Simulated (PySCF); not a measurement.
A PySCF script (with the pyscf-properties extension) for the NMR shieldings of `[CH3][Ga@H-]1[Cl+][Ga@H-]([CH2]Cl)[Br+]1`, C2H7BrCl2Ga2, on a GFN2-xTB geometry:

```python
import basis_set_exchange as bse
import numpy as np
from pyscf import gto, dft
from pyscf.prop import nmr

atoms = """
C     3.165771   -0.035661    0.399474
Ga    1.412071   -1.005145    0.571545
Cl   -0.072770    0.314536    1.747195
Ga   -1.340031    0.793014   -0.056171
C    -3.140699   -0.057747    0.169725
Cl   -3.385381    1.329649    1.330510
Br    0.134361   -0.635225   -1.592705
H     2.976156    0.979201    0.029774
H     3.833476   -0.530293   -0.311341
H     3.692332    0.045093    1.354597
H     0.967037   -2.445530    0.954617
H    -1.039492    2.220441   -0.524729
H    -3.942610    0.002063   -0.564993
H    -3.260900   -0.974869    0.750361
"""
names = dict.fromkeys(["C", "Ga", "Cl", "Br", "H"], "pcSseg-1")
basis = {el: gto.basis.parse(bse.get_basis(n, elements=[el], fmt="nwchem")) for el, n in names.items()}
mol = gto.M(atom=atoms, basis=basis, charge=0, verbose=0)
mf = dft.RKS(mol, xc="PBE0")
mf.grids.level = 2
mf.grids.alignment = dft.numint.BLKSIZE   # the property module wants whole blocks of grid points
mf.conv_tol = 1e-9
mf.kernel()

calc = nmr.RKS(mf)   # GIAO
C = mf.mo_coeff
Co = C[:, mf.mo_occ > 0]
resp = mf.gen_response(singlet=True, hermi=2)
def vind(x):   # induced exchange potential for any number of trial vectors
    d = np.einsum("pi,xij,qj->xpq", C, 2 * x.reshape(-1, C.shape[1], Co.shape[1]), Co, optimize=True)
    return np.einsum("xpq,pi,qj->xij", resp(d - d.transpose(0, 2, 1)), C, Co, optimize=True).ravel()
mo1, _ = nmr.rhf.solve_mo1(calc, with_cphf=vind)
sigma = calc.kernel(mo1)
for i, s in enumerate(sigma):   # ppm
    w = np.linalg.eigvalsh((s + s.T) / 2)
    print("%2d %-2s iso %8.1f  s11 %8.1f  s22 %8.1f  s33 %8.1f" % (i, mol.atom_pure_symbol(i), w.mean(), *w))
```

Q: What does it print?

A: 
```
 0 C  iso    182.3  s11    173.9  s22    177.5  s33    195.3
 1 Ga iso   1418.3  s11   1226.8  s22   1257.6  s33   1770.5
 2 Cl iso    939.4  s11    820.8  s22    989.7  s33   1007.7
 3 Ga iso   1562.2  s11   1297.2  s22   1594.9  s33   1794.6
 4 C  iso    152.6  s11    125.1  s22    149.5  s33    183.2
 5 Cl iso    965.0  s11    865.7  s22    989.4  s33   1040.0
 6 Br iso   2566.5  s11   2330.6  s22   2587.5  s33   2781.4
 7 H  iso     30.8  s11     25.6  s22     30.2  s33     36.6
 8 H  iso     31.0  s11     25.9  s22     27.8  s33     39.4
 9 H  iso     31.1  s11     25.9  s22     27.5  s33     39.8
10 H  iso     25.8  s11     19.5  s22     20.4  s33     37.5
11 H  iso     26.4  s11     18.8  s22     22.1  s33     38.4
12 H  iso     28.5  s11     22.7  s22     26.7  s33     36.0
13 H  iso     28.5  s11     24.4  s22     26.3  s33     34.7
```

These numbers come from an equivalent density-fitted implementation of the same equations, which agrees with the script to about 0.01 ppm for H and up to a few tenths of a ppm for heavy atoms, so last digits may differ.

Relativistic effects, spin–orbit coupling among them, are left out; they matter for Br, Ga and for the light atoms bonded to it.

Size and cost of the density-fitted run: 240 basis functions, 2.1 min wall time on 1 thread of an Arm Neoverse N1, shared host; peak memory 1.1 GiB.
